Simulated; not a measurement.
Species: Hg. Configuration: [Hg]. All-electron calculation, scalar-relativistic Kohn-Sham, PBE, spin-unpolarised, spherical densities, finite nucleus; Fermi nuclear charge, rms radius 5.4648 fm. Program: a radial shooting solver on a logarithmic mesh with Libxc functionals.

Unscreened Slater integrals over Kohn-Sham orbitals (eV).

\begin{tabular}{lr}
integral & value \\ \hline
F0(6s,6s) & 9.1261 \\
F0(6s,5d) & 10.992 \\
G2(6s,5d) & 2.5130 \\
F0(6s,5p) & 11.556 \\
G1(6s,5p) & 0.73927 \\
F0(6s,4f) & 12.128 \\
G3(6s,4f) & 0.27469 \\
F0(5d,5d) & 16.528 \\
F2(5d,5d) & 8.4161 \\
F4(5d,5d) & 5.5307 \\
F0(5d,5p) & 19.141 \\
F2(5d,5p) & 9.3118 \\
G1(5d,5p) & 11.142 \\
G3(5d,5p) & 6.8796 \\
F0(5d,4f) & 21.728 \\
F2(5d,4f) & 4.9143 \\
F4(5d,4f) & 2.2611 \\
G1(5d,4f) & 1.5172 \\
G3(5d,4f) & 1.4587 \\
G5(5d,4f) & 1.1757 \\
F0(5p,5p) & 23.550 \\
F2(5p,5p) & 12.680 \\
F0(5p,4f) & 29.087 \\
F2(5p,4f) & 8.9715 \\
G2(5p,4f) & 3.2947 \\
G4(5p,4f) & 2.8204 \\
F0(4f,4f) & 51.535 \\
F2(4f,4f) & 25.716 \\
F4(4f,4f) & 16.403 \\
F6(4f,4f) & 11.881 \\
\end{tabular}

Time and hardware: the calculation behind this needed 0.2 s of wall time on one thread (processor not recorded).
